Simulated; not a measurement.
Problem. The mean radii <r> (bohr) of the occupied orbitals of an atom or ion are listed with their occupations. Method: Dirac Kohn-Sham, PBE, spin-unpolarised, spherical densities, finite nucleus; Fermi nuclear charge, rms radius of each element as measured or else 0.836 A^(1/3) + 0.57 fm; computed with a radial shooting solver on a logarithmic mesh with Libxc functionals.

| orbital | occ. | <r> |
|---|---|---|
| 1s1/2 | 2 | 0.01143 |
| 2s1/2 | 2 | 0.04704 |
| 2p1/2 | 2 | 0.03733 |
| 2p3/2 | 4 | 0.04918 |
| 3s1/2 | 2 | 0.1234 |
| 3p1/2 | 2 | 0.1149 |
| 3p3/2 | 4 | 0.1361 |
| 3d3/2 | 4 | 0.1165 |
| 3d5/2 | 6 | 0.1225 |
| 4s1/2 | 2 | 0.2656 |
| 4p1/2 | 2 | 0.2620 |
| 4p3/2 | 4 | 0.3018 |
| 4d3/2 | 4 | 0.2947 |
| 4d5/2 | 6 | 0.3059 |
| 4f5/2 | 6 | 0.2873 |
| 4f7/2 | 8 | 0.2926 |
| 5s1/2 | 2 | 0.5361 |
| 5p1/2 | 2 | 0.5501 |
| 5p3/2 | 4 | 0.6330 |
| 5d3/2 | 4 | 0.6869 |
| 5d5/2 | 6 | 0.7148 |
| 6s1/2 | 2 | 1.175 |
| 6p1/2 | 2 | 1.296 |
| 6p3/2 | 4 | 1.559 |
| 5f5/2 | 6 | 0.9689 |
| 5f7/2 | 8 | 1.001 |

Name the element and its charge. Open shells, if any, fill j = l - 1/2 first.

Solution. Z = 103, lawrencium, charge +3: Lr3+ in [Rn] 5f14. The 1s radius gives Z: for a bare nucleus <r> = (2 gamma + 1)/(2Z) with gamma = sqrt(1 - (Z/c)^2), 0.01126 bohr for Z = 103, and screening makes it slightly larger (0.01143 here). The occupations add up to 100, and the charge is Z minus that.

The run behind this took 0.21 s on one thread (processor not recorded).
